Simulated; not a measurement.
The numbers below are computed, except where a source is named.
Species: Hg LXVII. Configuration: [Ne] 3s2 3p2. Level of theory: scalar-relativistic Kohn-Sham, LDA (Slater exchange, Perdew-Wang correlation), spin-polarised, spherical densities, finite nucleus; open shells are filled with parallel spins first (spin-orbit coupling, left out, can overturn this in heavy ions); Fermi nuclear charge, rms radius 5.4648 fm (a radial shooting solver on a logarithmic mesh with Libxc functionals).

Radial electron density D(r) = 4 pi r^2 rho(r):

| r (bohr) | D(r) (e/bohr) | spin D(r) |
|---|---|---|
| 0.001188 | 14.11 | 0.0000403 |
| 0.001475 | 19.15 | 0.000519 |
| 0.001831 | 25.68 | 0.00166 |
| 0.002272 | 33.95 | 0.00419 |
| 0.00282 | 44.12 | 0.00957 |
| 0.0035 | 56.12 | 0.0207 |
| 0.004309 | 69.01 | 0.0420 |
| 0.005348 | 82.85 | 0.0853 |
| 0.006637 | 95.64 | 0.169 |
| 0.008237 | 105.3 | 0.324 |
| 0.01022 | 109.8 | 0.601 |
| 0.01269 | 108.1 | 1.07 |
| 0.01562 | 101.7 | 1.79 |
| 0.01939 | 94.13 | 2.84 |
| 0.02406 | 92.11 | 4.12 |
| 0.02986 | 100.5 | 5.31 |
| 0.03706 | 117.3 | 5.75 |
| 0.046 | 130.7 | 4.72 |
| 0.05664 | 126.3 | 2.37 |
| 0.07029 | 99.24 | 0.157 |
| 0.08724 | 63.53 | 1.14 |
| 0.1083 | 40.86 | 6.70 |
| 0.1344 | 35.64 | 13.3 |
| 0.1654 | 32.38 | 14.8 |
| 0.2053 | 20.74 | 9.99 |
| 0.2548 | 7.880 | 3.93 |
| 0.3163 | 1.595 | 0.831 |
| 0.3925 | 0.1526 | 0.0842 |
| 0.4872 | 0.005902 | 0.00349 |

D(r) has 2 maxima, at r = 0.0107, 0.0490 bohr, and minima at 0.0228 bohr, inside which lie 1.97 electrons.

The calculation behind this took 0.1 s of wall time on one thread (processor not recorded).
